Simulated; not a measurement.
A set of 12 reactions (hydrolysis), with CCSD(T)/CBS values in kJ/mol:

```
                                                         reaction     ΔE
     `C[N](C)[Ga]([OH])[SH]` + H₂O → `[OH][Ga]([OH])[SH]` + `CNC`  -15.0
                        `C[SiH](F)CS` + H₂O → `C[SiH](O)CS` + H–F   44.0
                                    `COCCF` + H₂O → `COCCO` + H–F   -9.1
                                  `CNBCN` + H₂O → `NCBO` + CH₃NH₂  -10.7
                          `N[SiH](F)S` + H₂O → `O[SiH](F)S` + NH₃  -38.9
                                    `OBNCS` + H₂O → `OBNCO` + H₂S   18.8
                `B[CH](Cl)[GeH3]` + H₂O → `O[CH](Cl)[GeH3]` + BH₃  112.7
        `O[SiH2]/C=C\[SiH2]O` + H₂O → `O/C=C/[SiH2]O` + `O[SiH3]`   62.0
`C#[C][Ti]([F])([F])[Cl]` + H₂O → `C#[C][Ti]([OH])([F])[F]` + HCl   19.0
   `F[SiH](Cl)[SiH2][SiH3]` + H₂O → `O[SiH](F)[SiH2][SiH3]` + HCl   -0.5
          `C[O][GeH]([F])[Cl]` + H₂O → `C[O][GeH]([OH])[F]` + HCl   27.1
                `B[SiH2][SiH2]Cl` + H₂O → `O[SiH2][SiH2]Cl` + BH₃  -92.8
```

Calculated with an electronic-structure code (gas phase, PBE0-D4/def2-TZVP geometries, no zero-point term in ΔE). CCSD(T)/CBS is the MP2 limit (def2-TZVPP, def2-QZVPP) plus CCSD(T) − MP2 in def2-TZVPP, frozen cores. This one scheme is used for every species. Double bonds are as drawn, so ΔE can hold a change between cis and trans. DFT in def2-TZVPP. B3LYP here is the variant with VWN-RPA as its local correlation; programs differ in this. For Ga, Ge, Ti outer-core shells are correlated without core-valence functions, which leaves a few kJ/mol of doubt a bond. Scalar relativity is left out up to krypton. Each species was taken in one conformer, which may not be the lowest. Close contacts that the SMILES don't draw, and that count in the energies: Cl···B 2.28 Å in `B[SiH2][SiH2]Cl`.

(1) Give the mean, mean absolute and largest difference (level minus CCSD(T)/CBS, kJ/mol) for: r2SCAN-D4, PBE0-D4, B3LYP-D4, ωB97M-V, B2PLYP, r2SCAN, PBE0, HF/def2-TZVPP, MP2/def2-TZVPP, SCS-MP2/def2-TZVPP, MP2/def2-QZVPP, SCS-MP2/def2-QZVPP, MP2/CBS(def2), CCSD/CBS(def2). (Estimate.)

The largest T1 diagnostic in the set is 0.023, for `C#[C][Ti]([F])([F])[Cl]` (customary mark 0.02).

CCSD(T)/CBS is a level of theory with its own doubt, and the functionals carry their triple-zeta basis error, so these figures describe this set and don't rank the functionals.

Answers

(1) The calculation gave: 
```csv
level,mean,mean absolute,largest
r2SCAN-D4,-2.6,5.6,-14.5
PBE0-D4,0.6,4.8,20.2
B3LYP-D4,-3.3,4.9,-11.4
ωB97M-V,-3.5,4.7,-9.9
B2PLYP,-6.1,7.5,-15.5
r2SCAN,-3.3,6.3,-17.2
PBE0,-2.0,6.3,-19.3
HF/def2-TZVPP,-16.5,19.8,-65.0
MP2/def2-TZVPP,-1.4,2.2,-4.2
SCS-MP2/def2-TZVPP,-5.6,5.6,-16.6
MP2/def2-QZVPP,0.8,2.5,5.5
SCS-MP2/def2-QZVPP,-3.5,3.7,-17.0
MP2/CBS(def2),2.3,3.8,8.0
CCSD/CBS(def2),-2.1,2.6,-9.5
```

Wall times of runs on species here (2 to 14 atoms): PBE0-D4/def2-TZVPP single point (33 runs), 0.15 to 51 s each on 2 to 4 threads, plus one NVIDIA H100 GPU for 2 of the runs; r2SCAN-D4/def2-TZVPP single point (33 runs), 0.45 to 30 s each on 2 to 4 threads, plus one NVIDIA H100 GPU for 2 of the runs; CCSD(T)/def2-QZVPP single point (9 runs), 0.75 to 39 s each on 2 threads, plus one NVIDIA H100 GPU for 3 of the runs; wB97M-V/def2-TZVPP single point (33 runs), 0.55 to 24 s each on 2 to 4 threads, plus one NVIDIA H100 GPU for 2 of the runs; PBE0-D4/def2-TZVP relaxation (32 runs), 0.6 to 78 s each on 2 to 4 threads, plus one NVIDIA H100 GPU for 5 of the runs; PBE0-D4/def2-TZVP vibrational analysis (19 runs), 0.8 s to 3.5 min each on 2 to 4 threads. They ran on various AMD EPYC, Arm Neoverse and Intel Xeon processors (where recorded). Some hosts and some GPUs were shared, so the times are rough. The program was a development build.
